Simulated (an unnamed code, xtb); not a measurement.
**C3H5Ge−: which of two isomers lies lower**

Structure a: `[H]/[Ge-]=[CH]/C=C`, a singlet. Structure b: `[H]/[Ge-]=[CH]\C=C`, a singlet. Both are isolated ions in the gas phase, relaxed with PBE0-D3(BJ)/def2-SVPD; the shapes shown needn't be the lowest conformers.

a (Å):

```xyz
9

C    -0.7741   -0.1342   -1.5731
C     1.1255    0.4333   -0.0161
C    -0.2350    0.1511   -0.3540
Ge    1.6570    0.8024    1.7353
H    -0.9381    0.1689    0.4949
H    -0.1542   -0.1744   -2.4745
H     1.8322    0.4170   -0.8592
H    -1.8429   -0.3322   -1.6906
H     3.2321    1.0147    1.4113
```

b (Å):

```json
{"atom": "C", "x (Å)": "-0.3633", "y (Å)": "-1.9443", "z (Å)": "-0.3647"}
{"atom": "C", "x (Å)": "-0.2613", "y (Å)": "-0.8052", "z (Å)": "0.3768"}
{"atom": "C", "x (Å)": "-0.0637", "y (Å)": "-0.6723", "z (Å)": "1.7878"}
{"atom": "Ge", "x (Å)": "0.0737", "y (Å)": "0.8963", "z (Å)": "2.7872"}
{"atom": "H", "x (Å)": "-0.2966", "y (Å)": "-2.9344", "z (Å)": "0.0977"}
{"atom": "H", "x (Å)": "-0.5150", "y (Å)": "-1.9060", "z (Å)": "-1.4467"}
{"atom": "H", "x (Å)": "-0.3394", "y (Å)": "0.1473", "z (Å)": "-0.1680"}
{"atom": "H", "x (Å)": "-0.1045", "y (Å)": "1.9071", "z (Å)": "1.5289"}
{"atom": "H", "x (Å)": "0.0143", "y (Å)": "-1.6284", "z (Å)": "2.3317"}
```

Energies in hartree; the thermal terms are from PBE0-D3(BJ)/def2-SVPD harmonic frequencies (ideal gas, rigid rotor, one conformer each, 298.15 K, 1 atm) and include the zero-point energy:

|  | a | b |
| --- | --- | --- |
| E, CCSD(T)/def2-SVPD | −2192.200920 | −2192.201230 |
| E, MP2/def2-SVPD | −2192.140890 | −2192.141202 |
| E, MP2/def2-TZVPPD | −2192.622521 | −2192.622612 |
| zero-point energy | 0.063343 | 0.063455 |
| H(298 K) − E | 0.069582 | 0.069678 |
| G(298 K) − E | 0.034458 | 0.034564 |

Problem. Correct the CCSD(T) difference for the basis set by the MP2 change, then work out ΔE, ΔE₀, ΔH and ΔG for a → b in kJ/mol (1 Eh = 2625.50 kJ/mol) and the equilibrium ratio [b]/[a].

Solution. 1. Differences b − a: CCSD(T) −0.000310, MP2 in the small set −0.000312, MP2 in the large set −0.000091 Eh.
2. ΔE = −0.000310 + (−0.000091 − (−0.000312)) = −0.000089 Eh = −0.23 kJ/mol.
3. ΔE₀ = ΔE + ΔZPE = −0.000089 + (+0.000112) Eh = +0.06 kJ/mol.
4. ΔH = ΔE + (+0.000096) Eh = +0.02 kJ/mol.
5. ΔG = ΔE + (+0.000106) Eh = +0.04 kJ/mol, so ΔS = (ΔH − ΔG)/T = −0.1 J/(mol K).
6. kT = 0.9442 mEh, so K = [b]/[a] = exp(−ΔG/kT) = exp(−0.02) ≈ 0.98.

The two are too close for this level to say which is favoured. An error of 4 kJ/mol in ΔG would change K by a factor of 5. Mirror images and further conformers aren't counted.

As drawn, both hold the same kinds of bond in the same numbers.

Other levels gave ΔE = +3.6 (GFN2-xTB); −7.7 (HF/STO-3G, GFN2-xTB geometries); −2.7 (r2SCAN-D4/def2-SVPD, GFN2-xTB geometries); +0.3 (PBE0-D3(BJ)/def2-SVPD); +1.0 (HF/def2-SVPD); −0.8 (MP2/def2-SVPD); −0.8 (CCSD(T)/def2-SVPD) kJ/mol. The correlated steps freeze 12 core orbitals; the filled d shell of Ge is correlated, in a basis made for valence electrons. Programs: unnamed code, xtb 6.7.1.

Wall times with 9 atoms in the input: unnamed code (12 runs), 0.75 s to 6.2 min each. They ran on 2 threads of Intel Xeon at 2.5 GHz (Skylake/Cascade Lake). The times give a sense of scale. The hosts were shared with other jobs. The unnamed code was a development build.
